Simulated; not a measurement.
# Molecular dynamics of F$_{2}$GeH$_{2}$

Input file:

```yaml
crystal:
  periodic: [false, false, false]
  atoms:
    - { symbol: Ge, position_ang: [-0.254245, 0.086577, 0.34979] }
    - { symbol: H, position_ang: [0.982895, -0.06768, 1.405267] }
    - { symbol: F, position_ang: [1.750362, -0.005544, 0.373826] }
    - { symbol: H, position_ang: [-0.56062, 1.21644, -0.673108] }
    - { symbol: F, position_ang: [-0.663693, -1.335892, -0.567873] }
basis:
  gaussian: { orbitals: def2-SVP }
hamiltonian:
  xc: r2scan
  dispersion: d4
md:
  timestep: 0.5
  n_steps: 200
  ensemble: nve
  temperature: 100.0
  initial_velocities: maxwell_boltzmann
  seed: 11188
```

Run as:

```bash
$ dft run input.yaml --threads 1 --pin off --max-ram 2048MiB --backend cpu --events-out ev --progress --plain --runs-dir out
```

It starts at the highest image of a converged band. Of that band: Neighbouring images differ by up to 1.2 eV, so the band resolves the path poorly. A vibrational analysis at the climbing image gives one clearly imaginary mode, 1191i cm⁻¹: a first-order saddle point.

Output, in part (step lines, the closing report, with atoms numbered from 0):

```
md step     0: t =     0.00 fs  T =   100.0 K  F+E_penalty+E_count = -61969.83184619 eV  E_kin = 0.038778 eV  conserved = -61969.79306819 eV  (27 SCF iters)
md step     1: t =     0.50 fs  T =    99.9 K  F+E_penalty+E_count = -61969.83179564 eV  E_kin = 0.038730 eV  conserved = -61969.79306603 eV  (31 SCF iters)
md step     2: t =     1.00 fs  T =    99.2 K  F+E_penalty+E_count = -61969.83153094 eV  E_kin = 0.038471 eV  conserved = -61969.79305944 eV  (31 SCF iters)
md step     3: t =     1.50 fs  T =    98.3 K  F+E_penalty+E_count = -61969.83115628 eV  E_kin = 0.038107 eV  conserved = -61969.79304954 eV  (31 SCF iters)
md step     4: t =     2.00 fs  T =    97.5 K  F+E_penalty+E_count = -61969.83082905 eV  E_kin = 0.037792 eV  conserved = -61969.79303739 eV  (30 SCF iters)
md step     5: t =     2.50 fs  T =    97.3 K  F+E_penalty+E_count = -61969.83074314 eV  E_kin = 0.037719 eV  conserved = -61969.79302416 eV  (30 SCF iters)
md step     6: t =     3.00 fs  T =    98.3 K  F+E_penalty+E_count = -61969.83111135 eV  E_kin = 0.038101 eV  conserved = -61969.79301074 eV  (30 SCF iters)
md step     7: t =     3.50 fs  T =   101.0 K  F+E_penalty+E_count = -61969.83214985 eV  E_kin = 0.039152 eV  conserved = -61969.79299794 eV  (30 SCF iters)
[... lines left out ...]
Total energy: -61970.14522490 eV, -2277.3608321420 hartree
Atom 0 at    -0.678244     0.153665     0.344424 Å, force     0.012071    -0.213178     0.702299 eV/Å
Atom 1 at     2.303827    -0.536329    -0.036867 Å, force     1.522009     0.370438     0.881482 eV/Å
Atom 2 at     3.056864    -0.227431     0.471404 Å, force    -1.640514    -0.483965    -0.959511 eV/Å
Atom 3 at    -0.918109     1.144889    -0.866295 Å, force    -0.015251     0.019058    -0.480348 eV/Å
Atom 4 at    -0.400383    -1.341819    -0.558170 Å, force     0.121684     0.307647    -0.143922 eV/Å
Dipole moment:    -0.389862     0.189218    -0.037908 e Å
```

The steps, from the saved trajectory:

```tsv
time (fs)	T (K)	potential energy less start (eV)	conserved less start (meV/atom)
0	100	0.000	0.00
3	98	0.001	0.01
6	158	-0.022	0.02
9	371	-0.105	0.01
12	639	-0.209	-0.04
15	1054	-0.371	-0.18
18	1194	-0.424	0.07
21	1620	-0.590	-0.24
24	1769	-0.648	-0.25
27	1616	-0.588	0.08
30	1704	-0.623	-0.11
33	1670	-0.610	-0.26
36	1478	-0.534	0.02
39	1433	-0.516	0.15
42	1513	-0.548	-0.13
45	1535	-0.557	-0.17
48	1453	-0.524	0.10
51	1439	-0.519	0.05
54	1558	-0.567	-0.29
57	1530	-0.555	-0.22
60	1416	-0.510	0.11
63	1566	-0.569	-0.11
66	1629	-0.594	-0.28
69	1498	-0.542	0.00
72	1460	-0.527	0.16
75	1423	-0.514	-0.11
78	1394	-0.503	-0.17
81	1266	-0.452	0.10
84	1138	-0.402	0.06
87	1226	-0.438	-0.31
90	1095	-0.387	-0.19
93	890	-0.306	0.12
96	966	-0.336	-0.15
99	993	-0.348	-0.28
```

All steps were run. The conserved energy stayed within 0.31 meV per atom of its start (net change -0.042 meV per atom), so the integration is sound. The kinetic energy rose, since the run started high on the potential surface and went downhill. It ends in pieces (FGeH + FH), so much of that is their flight and rotation, not heat. A run of 0.1 ps of so small a system gives no equilibrium averages. The orbitals stay closed-shell, which can raise the energy where a bond breaks towards radicals; this wasn't checked here.

Between its relaxed ends the band would form H2–F3 and break Ge1–H2, Ge1–F3. These pairs go: H2–F3 1.29 → 0.96 Å, Ge1–H2 1.63 → 3.08 Å, Ge1–F3 2.01 → 3.76 Å. In the last frame they stand as after the step (other bonds may differ from the relaxed reactants and products). It ends as FGeH + FH. Pairs count as bonded within 1.25 times the sum of covalent radii (0.12 Å more for H–H).

Last frame:

```xyz
5
Properties=species:S:1:pos:R:3
Ge -0.678 0.154 0.344
H 2.304 -0.536 -0.037
F 3.057 -0.227 0.471
H -0.918 1.145 -0.866
F -0.400 -1.342 -0.558
```

Time of the run: 8.6 min on 1 thread of Intel(R) Xeon(R) Platinum 8488C (Sapphire Rapids), on a shared host, peak memory 0.14 GiB.
